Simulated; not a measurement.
One start relaxed at several levels (unnamed code in def2-TZVP; the program runs unrestricted): VCl2, multiplicity 6.

```xyz
3

V      0.0276    -0.0324    -0.4379
Cl     2.4369     0.0256     0.2337
Cl    -2.4645     0.0067     0.2041
```
Charge 0, spin multiplicity 6.

Bonds are judged by distance (1.2 times the sum of covalent radii, 1.32 for bridging hydrogen, 1.5 where pieces are held stiffly; atoms across a flat four-ring of two O, N, S or halogen bridges, and doubly bridged s-block atoms, are not joined).

The multiplicity alone is fixed; the levels may sit in different spatial states.

| level | first stationary point | lowering from it (kcal/mol) | final structure | point group | Cl–V bonds (Å) | lowest mode (cm⁻¹) | rough cost (core-s, shared machine) |
|---|---|---|---|---|---|---|---|
| r2SCAN | minimum | 0.0 | same bonds, linear | D∞h | 2.382 | 29 | 900 |
| B3LYP (VWN5) | minimum | 0.0 | same bonds, linear | D∞h | 2.405 | 41 | 500 |
| PBE0 | minimum | 0.0 | same bonds, linear | D∞h | 2.382 | 37 | 300 |

At the end point <S²> = 8.76.
r2SCAN: At this level the state lies 89.0 kcal/mol above the end found at multiplicity 4.
B3LYP (VWN5): At this level the state lies 90.1 kcal/mol above the end found at multiplicity 4.
B3LYP (VWN5), PBE0: This linear structure has bending modes that are not degenerate, as happens for one component of a Π or Δ state; one real determinant describes such a state only in part.
PBE0: At this level the state lies 92.7 kcal/mol above the end found at multiplicity 4.
